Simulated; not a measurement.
Pt, 78 electrons, occupied as [Xe] 4f14 5d9 6s1. Calculated with a radial shooting solver on a logarithmic mesh with Libxc functionals: Dirac Kohn-Sham, PW91, spin-unpolarised, spherical densities, point nucleus; open shells are shared between the two j in proportion to 2j + 1.

Unscreened Slater integrals over Kohn-Sham orbitals (eV). Large and small components are both included. Empty in this configuration: 6p1/2.

integral           value
F0(5d5/2,5d5/2)   14.339
F2(5d5/2,5d5/2)   7.1691
F4(5d5/2,5d5/2)   4.6616
F0(5d5/2,6s1/2)   10.001
G2(5d5/2,6s1/2)   2.6489
F0(5d5/2,5d3/2)   14.700
F2(5d5/2,5d3/2)   7.3660
G2(5d5/2,5d3/2)   7.3549
G4(5d5/2,5d3/2)   4.7919
F0(5d5/2,5p3/2)   16.945
F2(5d5/2,5p3/2)   8.0517
G1(5d5/2,5p3/2)   9.5751
G3(5d5/2,5p3/2)   5.8753
F0(5d5/2,6p1/2)   7.1659
G3(5d5/2,6p1/2)  0.89602
F0(6s1/2,6s1/2)   8.4129
F0(6s1/2,5d3/2)   10.111
G2(6s1/2,5d3/2)   2.4208
F0(6s1/2,5p3/2)   10.659
G1(6s1/2,5p3/2)  0.75103
F0(6s1/2,6p1/2)   6.5495
G1(6s1/2,6p1/2)   3.7330
F0(5d3/2,5d3/2)   15.087
F2(5d3/2,5d3/2)   7.5955
F0(5d3/2,5p3/2)   17.529
F2(5d3/2,5p3/2)   8.5246
G1(5d3/2,5p3/2)   10.351
G3(5d3/2,5p3/2)   6.3559
F0(5d3/2,6p1/2)   7.2066
G1(5d3/2,6p1/2)   1.1276
F0(5p3/2,5p3/2)   21.573
F2(5p3/2,5p3/2)   11.592
F0(5p3/2,6p1/2)   7.3974
G2(5p3/2,6p1/2)  0.23197
F0(6p1/2,6p1/2)   5.5439

Run time: the run behind this took 0.25 s on one thread (processor not recorded).
